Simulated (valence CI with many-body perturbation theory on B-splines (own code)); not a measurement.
Questions on Fr LXXIV

Level of theory: relativistic CI+MBPT: four valence electrons over a frozen Dirac-Fock core [Ne], a basis of 11 s, 11 p, 10 d, 8 f, 5 g, 2 h functions for each j, with the one-electron correlation potential Σ1 (screened to all orders), the two-electron term Σ2, the three-electron term Σ3, Breit, model QED; selected single and double excitations, second order for the rest, scaled by the run's own slope (own B-spline code, finite nucleus).

No measured spectrum was set against this ion. As an estimate, large intervals hold to a few tenths of a per cent, small ones and those within an open d or f shell to about a per cent. Among the levels kept, up to 590 cm⁻¹ of a level comes from second order outside the variational space, and about a tenth of that is noise between levels of different J, which matters for small intervals.

Levels are named by their leading jj configuration (3d3/2^4 stands for four electrons in 3d with j = 3/2), which in mixed levels can hold well under half, so a name can repeat and another be missing.

Rates and lifetimes use the calculated energies. Strong lines usually hold to 10 to 20 %, long lifetimes can be off by a factor of two.

Problem. What is the ground level?

Solution. (3s^2 3p1/2^2) J=0, composition 68 % 3s²3p² ³P + 32 % 3s²3p² ¹S.

Problem. Name the longest-lived excited levels whose lifetime is computed, and their main decay.

Solution. (3s^2 3p1/2 3p3/2) J=2 at 786.4 eV lives 9.56 ns, mostly by E2 to (3s^2 3p1/2^2) J=0; (3s^2 3p1/2 3p3/2) J=1 at 775.4 eV lives 354 ps, mostly by M1 to (3s^2 3p1/2^2) J=0.

Problem. What is the ionisation energy?

Solution. 9895.7 eV; NIST lists 9890 ± 90 eV (theoretical).

Problem. How well does LS coupling describe the low levels?

Solution. Among the lowest 20 levels the leading LS term, summed over configurations, holds 58 % on average. For single configurations the figures are 55 % in LS and 93 % in jj coupling. Terms mix most in the J = 2 level at 1481.4 eV, where the leading one holds 26 %.

Problem. Where does the other parity begin?

Solution. At (3s 3p1/2^2 3p3/2) J=2, 997.3 eV.

Run time: the run behind this took 2 min of wall time on one thread of AMD EPYC 7R43 (Zen 3). The host was shared with other jobs, which can slow a run.
